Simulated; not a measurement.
Isolated molecules relaxed with PBE0-D4/def2-TZVP; ΔE leaves out vibrations. CCSD(T)/CBS adds triple-zeta CCSD(T) − MP2 to the extrapolated MP2 energy (def2 sets, frozen cores). This one scheme is used for every species. Functionals use def2-TZVPP. Each species was taken in one conformer, which may not be the lowest.

Reaction (cleavage of the Al–B bond): `C[O][AlH][BH]S` + NH₃ → `C[O][AlH][NH2]` + `BS`

`C[O][AlH][BH]S`:

```xyz
11

C     0.851   -1.053    1.256
O     0.476    0.287    1.361
Al   -0.482    1.336    0.441
B    -1.271    0.642   -1.403
S    -0.314   -0.210   -2.620
H     1.938   -1.135    1.142
H     0.571   -1.596    2.165
H     0.380   -1.561    0.403
H    -0.640    2.787    1.056
H    -2.400    0.780   -1.779
H     0.892   -0.277   -2.024
```

NH₃:

Cartesian coordinates in Å:
```
N 0.141 0.131 -0.206
H -0.385 -0.661 -0.555
H 0.763 -0.220 0.512
H -0.519 0.750 0.249
```

`C[O][AlH][NH2]`:

Z-matrix (Å, degrees):
```
C
O 1 1.395
H 1 1.096 2 110.3
H 1 1.098 2 112.7 3 120.6
H 1 1.096 2 110.3 3 -118.9
Al 2 1.687 1 134.7 3 -120.0
N 6 1.761 2 117.3 1 179.8
H 6 1.579 2 121.5 1 -0.3
H 7 1.007 6 125.2 2 -0.0
H 7 1.006 6 124.2 2 179.9
```

`BS`:

Cartesian coordinates in Å:
```
B 0.185 0.159 -0.526
S -0.759 -0.826 0.594
H 0.066 -0.111 -1.681
H 0.892 1.034 -0.139
H -0.384 -0.255 1.752
```

```json
{"level": "ωB97M-V", "ΔE (kJ/mol)": "-116.9"}
{"level": "CCSD/def2-TZVPP", "ΔE (kJ/mol)": "-116.8"}
```

Problem. What does CCSD(T)/CBS give? (Best estimate.)

Solution. The program gave: -113.1 kJ/mol. The listed levels differ from it by -3.8, -3.7 kJ/mol.

Largest T1 diagnostic among the species: 0.015.

The D4 term adds +5.5 kJ/mol with B3LYP and +3.4 kJ/mol with PBE0; it sums over pairs of atoms, weighted by their polarisabilities, and B3LYP, whose exchange is more repulsive, gets the larger term. In def2-TZVPP, CCSD(T) changes the Hartree–Fock value by +19.7 kJ/mol (the triples alone add +3.5 kJ/mol) and MP2 changes it by +11.9 kJ/mol. From PBE to PBE0 (25 % exact exchange), in def2-TZVPP and without D4, ΔE moves by −5.4 kJ/mol.

B3LYP here is the variant with VWN-RPA as its local correlation; programs differ in this.

CCSD(T)/CBS has its own doubt, a few kJ/mol and more with outer-core shells, so smaller differences from it don't rank the levels.

Wall times of runs on species here (4 to 11 atoms): PBE0-D4/def2-TZVPP single point (4 runs), 0.46 to 5.5 s each on 2 to 4 threads; B97M-V/def2-TZVPP single point (3 runs), 1.2 to 17 s each on 2 threads; CCSD(T)/def2-TZVPP single point (4 runs), 1.5 s to 2 min each on 2 to 4 threads, plus one NVIDIA H100 GPU for one of the runs; wB97M-V/def2-TZVPP single point (4 runs), 1.9 to 20 s each on 2 to 4 threads; PBE0-D4/def2-TZVP vibrational analysis (2 runs), 7.5 to 8 s each on 2 threads; PBE0-D4/def2-TZVP relaxation (4 runs), 2.4 to 83 s each on 2 to 4 threads. They ran on AMD EPYC 7R13 or Arm Neoverse V1 (where recorded). Some hosts and some GPUs were shared, and the program was a development build.
